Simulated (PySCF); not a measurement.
## Where the electron goes

C7H8FN.
Atom-mapped SMILES: `[N:1]#[C:2]/[CH:3]=[C:4]1\[CH2:5][CH2:6][C@@H:7]([F:8])[CH2:9]1` (hydrogens: H10 on C3; H11, H12 on C5; H13, H14 on C6; H15 on C7; H16, H17 on C9)

Cartesian coordinates in Å at the GFN2-xTB level; atoms count from 1:
```xyz
17
C7H8FN angstrom
N      3.8418   -0.7228   -0.6939
C      2.8991   -0.0693   -0.7304
C      1.7462    0.7323   -0.7869
C      0.5741    0.3346   -0.2854
C      0.3195   -0.9666    0.4142
C     -1.2042   -1.1093    0.4213
C     -1.7086    0.3315    0.4762
F     -1.7039    0.7749    1.7858
C     -0.6939    1.1375   -0.3367
H      1.8655    1.6948   -1.2663
H      0.6918   -0.8938    1.4402
H      0.8284   -1.8035   -0.0632
H     -1.5533   -1.5744   -0.5009
H     -1.5685   -1.6873    1.2686
H     -2.7408    0.4507    0.1311
H     -0.5634    2.1358    0.0838
H     -1.0369    1.2471   -1.3675
```

Theory: PySCF, TDDFT CAM-B3LYP/def2-SVPD, vertical, gas phase, core orbitals frozen in the response.

Frontier orbitals with the atoms that hold most of them (Löwdin shares over 4%, at most four atoms; ? is withheld):

| orbital | ε (eV) | atoms |
| --- | --- | --- |
| LUMO+2 | 1.51 | H10 17%, C3 15%, C2 9%, C6 8% |
| LUMO+1 | 0.95 | C9 13%, H17 11%, C6 10%, C7 8% |
| LUMO | -0.32 | ? |
| HOMO | -8.99 | ? |
| HOMO-1 | -10.95 | N1 42%, C2 32%, C3 6% |
| HOMO-2 | -11.27 | F8 30%, C6 19%, C7 19%, C9 9% |
| HOMO-3 | -11.38 | F8 24%, C7 17%, H15 10%, C9 10% |

Task: Which atoms hold the LUMO, and with what shares?

Result: C4 (bonded to 3 C) 30%; C3 (bonded to 2 C and H) 18%; N1 (bonded to C) 13%; C2 (bonded to C and N) 11%. By element: carbon 60% or more, nitrogen 13%.

Task: Which atoms hold the HOMO, and with what shares?

Result: C3 (bonded to 2 C and H) 27%; C4 (bonded to 3 C) 22%; N1 (bonded to C) 18%; C2 (bonded to C and N) 12%. By element: carbon 62% or more, nitrogen 18%.

Task: The HOMO–LUMO gap is 8.67 eV. Where does the response calculation put the lowest singlet, and from which orbitals?

Result: S1 is at 5.96 eV (f = 0.429), 2.71 eV below the gap, made of HOMO→LUMO (95%). Without the coupling terms of the response equations the lowest excitation would equal the gap.

Task: One configuration dominates each of S1 and S2. Which, and how do the shares of the two leading atoms of either orbital change from the occupied to the empty one?

Result: 
- S1 (5.96 eV, f 0.429), HOMO→LUMO (95%): C3 27% → 18%, C4 22% → 30%
- S2 (6.63 eV, f 0.0018), HOMO-1→LUMO (75%): N1 42% → 13%, C2 32% → 11%, C4 at most 4% → 30%, C3 6% → 18%

One conformer stands for the species.

Run time: the TDDFT CAM-B3LYP/def2-SVPD run behind this (17 atoms in its input) took 2.3 min on one thread (processor not recorded).
